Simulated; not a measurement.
Relaxation path of ZnH2 (intended: bonds Zn1–H2, Zn1–H3) (bond Zn1-H3 stretched by 1.4 A). Calculation: frozen-core MP2/def2-TZVP, unrestricted as run.

```xyz
3

Zn     0.0766    -0.4597     0.0248
H      0.3230    -1.9377     0.1045
H     -0.3997     2.3973    -0.1293
```
Charge 0, spin multiplicity 3.

Energy above the end point at the optimiser's evaluations (trial steps that it rejected included):

```
evaluation | kcal/mol
        1 | ############################## 8.42
        2 | ################ 4.41
        3 | ######## 2.34
        4 | #### 1.16
        5 | ## 0.56
        6 | # 0.26
        7 |  0.11
        8 |  0.05
        9 | # 0.31
       10 |  0.03
       11 |  0.02
       12 |  0.01
       13 |  0.00
       14 |  0.00
       15 |  0.00
       16 |  0.00
       17 |  0.00
```

Distances along the way (Å):

```tsv
evaluation	Zn1–H3
1	2.90
4	3.75
7	4.65
10	5.06
13	5.47
17	5.63
```

Outcome: it ends as separated HZn + H (closest contact Zn1···H3 5.6 Å); the arrangement stays linear (C∞v), and its two tiny imaginary modes (16i cm⁻¹, 16i cm⁻¹) are within numerical noise for pieces this far apart. Frozen core orbitals: 5, fewer than the noble-gas cores hold. The multiplicity was held at 3; other spin states were not compared here, and the ground state of ZnH2 is the linear singlet, not this triplet. Which piece holds the spin is not read from the run. Distances between the pieces and their soft modes are only loosely converged. Another start of this set ends 2.28 kcal/mol lower at this level (the intended structure, bonds Zn1–H2, Zn1–H3; C2v). <S²> of the reference = 2.01.
